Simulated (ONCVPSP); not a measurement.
**Building the ONCV potential for Cr (PBE, non-relativistic).**

ONCVPSP 4.0.1 was run on this input:

```
# ATOM AND REFERENCE CONFIGURATION
# atsym  z   nc   nv     iexc    psfile
  Cr 24.00    3    4        4      upf
#
#   n    l    f
    1    0    2.00
    2    0    2.00
    2    1    6.00
    3    0    2.00
    3    1    6.00
    3    2    5.00
    4    0    1.00
#
# PSEUDOPOTENTIAL AND OPTIMIZATION
# lmax
    2
#
#   l,   rc,      ep,       ncon, nbas, qcut
    0    1.45    0.00    5    9    9.40
    1    0.85    0.00    4    7   10.70
    2    1.95    0.00    4    8    9.50
#
# LOCAL POTENTIAL
# lloc, lpopt,  rc(5),   dvloc0
    4    4    0.70    1.00
#
# VANDERBILT-KLEINMAN-BYLANDER PROJECTORs
# l, nproj, debl
    0    3    1.10
    1    3    2.30
    2    2    0.80
#
# MODEL CORE CHARGE
# icmod, fcfact, rcfact
    3    3.75    1.10
#
# LOG DERIVATIVE ANALYSIS
# epsh1, epsh2, depsh
   -4.00    5.00    0.02
#
# OUTPUT GRID
# rlmax, drl
    6.00    0.01
#
# TEST CONFIGURATIONS
# ncnf
    4
# nvcnf
#   n    l    f
    4
    3    0    2.00
    3    1    6.00
    3    2    5.00
    4    0    0.00
#
    4
    3    0    2.00
    3    1    6.00
    3    2    4.00
    4    0    0.00
#
    4
    3    0    2.00
    3    1    6.00
    3    2    3.00
    4    0    0.00
#
    4
    3    0    2.00
    3    1    6.00
    3    2    4.00
    4    0    2.00
#
```

Command:

```bash
oncvpspnr.x < Cr.dat > Cr.out
```

The program printed (shortened: citation, most of the input echo, consistency checks and plot data are left out):

```
ONCVPSP  (Optimized Norm-Conservinng Vanderbilt PSeudopotential)
scalar-relativistic version 4.0.1

#   n    l    f        energy (Ha)
    1    0    2.00    -2.1439640E+02
    2    0    2.00    -2.4173356E+01
    2    1    6.00    -2.0541235E+01
    3    0    2.00    -2.6647706E+00
    3    1    6.00    -1.6574896E+00
    3    2    5.00    -1.1005728E-01
    4    0    1.00    -1.4379775E-01

Reference configufation results
  iterations    35
  all-electron total energy (Ha)   -1.04403008D+03

Begin loop to  construct optimized pseudo wave functions
and semi-local pseudopoentials for all angular momenta

   Wellstate for l =  0  n =  5
     eigenvalue =   0.9562
     asymptotic potential =   1.4562
     half-point radius =  4.0532

Calculating optimized projector #   1

 for l=   0

    Fraction of norm inside rc  0.927464
    Optimizing pswf for qcut=   9.39 a_B^-1,  ecut=  44.07 Ha
    Residual kinetic energy error=  4.05D-06 Ha

    Energy error per electron        Cutoff
         Ha          eV             Ha
         0.01000     0.27211       23.98
         0.00100     0.02721       31.52
         0.00010     0.00272       37.25
         0.00001     0.00027       42.15

Calculating optimized projector #   2

 for l=   0

    Fraction of norm inside rc  0.031874
    Optimizing pswf for qcut=   9.39 a_B^-1,  ecut=  44.07 Ha
    Residual kinetic energy error=  9.25D-07 Ha

    Energy error per electron        Cutoff
         Ha          eV             Ha
         0.01000     0.27211       12.43
         0.00100     0.02721       25.26
         0.00010     0.00272       32.93
         0.00001     0.00027       38.84

Calculating optimized projector #   3

 for l=   0

    Fraction of norm inside rc  0.057836
    Optimizing pswf for qcut=   9.39 a_B^-1,  ecut=  44.07 Ha
    Residual kinetic energy error=  2.81D-06 Ha

    Energy error per electron        Cutoff
         Ha          eV             Ha
         0.01000     0.27211       18.22
         0.00100     0.02721       28.51
         0.00010     0.00272       35.87
         0.00001     0.00027       41.31

   Wellstate for l =  1  n =  4
     eigenvalue =   0.6425
     asymptotic potential =   1.1425
     half-point radius =  2.6122

   Wellstate for l =  1  n =  5
     eigenvalue =   2.9425
     asymptotic potential =   3.4425
     half-point radius =  2.5554

Calculating optimized projector #   1

 for l=   1

    Fraction of norm inside rc  0.424747
    Optimizing pswf for qcut=  10.72 a_B^-1,  ecut=  57.51 Ha
    Residual kinetic energy error=  3.47D-04 Ha

    Energy error per electron        Cutoff
         Ha          eV             Ha
         0.01000     0.27211       20.32
         0.00100     0.02721       50.02
         0.00010     0.00272       96.72
         0.00001     0.00027      185.78

Calculating optimized projector #   2

 for l=   1

    Fraction of norm inside rc  0.064764
    Optimizing pswf for qcut=  10.72 a_B^-1,  ecut=  57.51 Ha
    Residual kinetic energy error=  1.43D-04 Ha

    Energy error per electron        Cutoff
         Ha          eV             Ha
         0.01000     0.27211       16.30
         0.00100     0.02721       35.35
         0.00010     0.00272       88.29
         0.00001     0.00027      264.43

Calculating optimized projector #   3

 for l=   1

    Fraction of norm inside rc  0.048719
    Optimizing pswf for qcut=  10.72 a_B^-1,  ecut=  57.51 Ha
    Residual kinetic energy error=  2.26D-04 Ha

    Energy error per electron        Cutoff
         Ha          eV             Ha
         0.01000     0.27211       17.90
         0.00100     0.02721       40.92
         0.00010     0.00272      213.39
         0.00001     0.00027      370.05

   Wellstate for l =  2  n =  4
     eigenvalue =   0.6899
     asymptotic potential =   1.1899
     half-point radius =  3.7248

Calculating optimized projector #   1

 for l=   2

    Fraction of norm inside rc  0.766183
    Optimizing pswf for qcut=   9.51 a_B^-1,  ecut=  45.22 Ha
    Residual kinetic energy error=  3.19D-06 Ha

    Energy error per electron        Cutoff
         Ha          eV             Ha
         0.01000     0.27211       24.36
         0.00100     0.02721       29.72
         0.00010     0.00272       34.14
         0.00001     0.00027       38.78

Calculating optimized projector #   2

 for l=   2

    Fraction of norm inside rc  0.168727
    Optimizing pswf for qcut=   9.51 a_B^-1,  ecut=  45.22 Ha
    Residual kinetic energy error=  5.75D-08 Ha

    Energy error per electron        Cutoff
         Ha          eV             Ha
         0.01000     0.27211       24.27
         0.00100     0.02721       30.26
         0.00010     0.00272       35.06
         0.00001     0.00027       38.83

Construct Vanderbilt / Kleinmman-Bylander projectors

B matrix Hermiticity error, ll=   0
   1   2    1.2933E-09
   1   3   -3.6909E-09
   2   3   -4.8732E-10

  Orthonormal projector coefficients  2.4918E+01  6.7102E+00  9.0325E-01

B matrix Hermiticity error, ll=   1
   1   2    1.2169E-08
   1   3   -2.9684E-08
   2   3    5.0536E-09

  Orthonormal projector coefficients -1.9020E+02  9.7139E+00  2.7555E+00

B matrix Hermiticity error, ll=   2
   1   2   -3.3216E-09

  Orthonormal projector coefficients -3.1428E+00 -2.6392E+00

Model core correction analysis
  based on d2Exc/dn_idn_j

d2excae - all-electron derivatives

   -4.124406D-02   -3.794559D-02   -2.378357D-02   -1.765712D-03
   -3.794591D-02   -3.606393D-02   -2.371091D-02   -2.166078D-03
   -2.378408D-02   -2.371121D-02   -2.143460D-02   -9.695319D-03
   -1.765365D-03   -2.165332D-03   -9.691151D-03   -3.325358D-02

d2excps - pseudofunction derivatives with no core correction

   -4.449248D-02   -3.980294D-02   -2.396835D-02   -2.089691D-03
   -3.980382D-02   -3.779919D-02   -2.459172D-02   -2.340412D-03
   -2.396872D-02   -2.459194D-02   -2.269133D-02   -9.550354D-03
   -2.089299D-03   -2.339687D-03   -9.546188D-03   -3.325548D-02

rms 2nd derivative error    1.224150E-03

rmatch, rhocmatch    0.4824   22.5589

Teter function model core charge with specified parameters

d2excps - pseudofunction derivatives with core correction

   -4.101167D-02   -3.870183D-02   -2.395404D-02   -1.863908D-03
   -3.870198D-02   -3.728690D-02   -2.454947D-02   -2.269570D-03
   -2.395436D-02   -2.454971D-02   -2.266938D-02   -9.550094D-03
   -1.863574D-03   -2.268845D-03   -9.545928D-03   -3.324082D-02

rms 2nd derivative error    6.002733E-04

Pseudoatom total energy  -85.035925

Diagnostic tests using Vanderbilt-Kleinman-Bylander pseudopotentials
  1 or more projectors used as specified by nproj input data

   l    rcore       rmatch      e in        delta e   norm test  slope test

   0   1.4500896   1.4941174  -2.6647706   0.0000000   1.0000000   1.0000000
   0   1.4500896   1.4941174  -0.1437977   0.0000000   1.0000000   1.0000000
   0   1.4500896   1.4941174   0.9562023  -0.0000000   1.0000000   1.0000000

   1   0.8514802   0.8773330  -1.6574896   0.0000000   1.0000000   1.0000000
   1   0.8514802   0.8773330   0.6425104   0.0000000   1.0000000   1.0000000
   1   0.8514802   0.8773330   2.9425104  -0.0000001   1.0000000   1.0000000

   2   1.9556623   2.0150404  -0.1100573  -0.0000001   1.0000007   1.0000004
   2   1.9556623   2.0150404   0.6899427  -0.0000000   1.0000000   1.0000000

 Testing for bound ghosts
   n   l    E NL Schr. Eq   E Basis Diag.   E Cutoff

   1   0       -2.664771       -2.664767    213.47
   2   0       -0.143798        0.000228    213.47

       1                      -13.573611    415.55  WARNING - GHOST(-)
   2   1       -1.657490       -1.639118    415.55

   3   2       -0.110057       -0.107579     90.09

 Testing for highly-localized positive-energy ghosts
       l    <radius>/rc     E Basis Diag.   E Cutoff

       0        0.942947       26.649678    213.47  WARNING - GHOST(+)

       1        0.946735      110.643376    415.55  WARNING - GHOST(+)

       1        0.846110      161.525889    415.55  WARNING - GHOST(+)

Test configuration 0

   n   l     f        eae           eps        diff
   1   0  2.0000 -214.39639632
   2   0  2.0000  -24.17335588
   2   1  6.0000  -20.54123515
   3   0  2.0000   -2.66477058   -2.66477058    0.00D+00
   3   1  6.0000   -1.65748961   -1.65748961    0.00D+00
   3   2  5.0000   -0.11005728   -0.11005738   -1.04D-07
   4   0  1.0000   -0.14379775   -0.14379775    0.00D+00

    Total energies and differences
      AE_ref= -1.04403008D+03  AE_tst= -1.04403008D+03  dif=  0.00D+00
      PS_ref= -8.50359251D+01  PS_tst= -8.50359251D+01  dif= -2.27D-13
      PSP excitation error=  2.27D-13

Test configuration 1

   n   l     f        eae           eps        diff
   1   0  2.0000 -214.65422355
   2   0  2.0000  -24.42176056
   2   1  6.0000  -20.79048061
   3   0  2.0000   -2.92106962   -2.92126129   -1.92D-04
   3   1  6.0000   -1.91505731   -1.91492206    1.35D-04
   3   2  5.0000   -0.36500428   -0.36543035   -4.26D-04

    Total energies and differences
      AE_ref= -1.04403008D+03  AE_tst= -1.04378095D+03  dif=  2.49D-01
      PS_ref= -8.50359251D+01  PS_tst= -8.47869907D+01  dif=  2.49D-01
      PSP excitation error=  1.95D-04

Test configuration 2

   n   l     f        eae           eps        diff
   1   0  2.0000 -215.18243194
   2   0  2.0000  -24.96574695
   2   1  6.0000  -21.33286502
   3   0  2.0000   -3.44390464   -3.44298075    9.24D-04
   3   1  6.0000   -2.43165644   -2.43095273    7.04D-04
   3   2  4.0000   -0.84524280   -0.84350639    1.74D-03

    Total energies and differences
      AE_ref= -1.04403008D+03  AE_tst= -1.04318732D+03  dif=  8.43D-01
      PS_ref= -8.50359251D+01  PS_tst= -8.41934875D+01  dif=  8.42D-01
      PSP excitation error=  3.22D-04

Test configuration 3

psatom: WARNING lschvkbb convergence error n,l,iter=   3   2   3
ea(ii),et,emin,emax -1.100574E-01 -1.210631E-01 -1.210631E-01 -1.210631E-01
run_config: WARNING for fully non-local PS atom, stg. 1
 WARNING no output for configuration 4

Test configuration 4

   n   l     f        eae           eps        diff
   1   0  2.0000 -214.54432344
   2   0  2.0000  -24.34296441
   2   1  6.0000  -20.70874644
   3   0  2.0000   -2.81504389   -2.81284879    2.20D-03
   3   1  6.0000   -1.80263206   -1.80125671    1.38D-03
   3   2  4.0000   -0.22798697   -0.22526462    2.72D-03
   4   0  2.0000   -0.17809330   -0.17849706   -4.04D-04

    Total energies and differences
      AE_ref= -1.04403008D+03  AE_tst= -1.04402559D+03  dif=  4.49D-03
      PS_ref= -8.50359251D+01  PS_tst= -8.50326201D+01  dif=  3.31D-03
      PSP excitation error=  1.19D-03
```

oncvpspnr.x prints “scalar-relativistic version” in its banner although the run is non-relativistic.

Note: ghosts flagged at negative energy: p at -369.4 eV; GHOST(+) flags only above 600 eV. A true bound ghost makes a file unfit for plane-wave use.

The run took about 3.7 s on one core of a shared server CPU.
